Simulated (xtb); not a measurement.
BiCl$_{3}$, singlet, at a GFN2-xTB geometry (such geometries of metal compounds can be far from the true shape), atoms displaced at random by about 0.05 Å a coordinate.

The xtb input:
```
$ xtb mol.xyz --gfn 1 --opt --json

# file mol.xyz
4

Bi     0.03396972     0.03079864     0.58432963
Cl    -1.78244095    -1.05172222    -0.83201595
Cl     0.08145842     2.14012410    -0.79664734
Cl     1.74814481    -1.09216113    -0.78351161
```

Q: What does this run give for the total energy at the end of the optimisation, HOMO-LUMO gap?

A: 
The total energy at the end of the optimisation comes out as -15.0784 Eh and the HOMO-LUMO gap comes out as 5.68 eV.
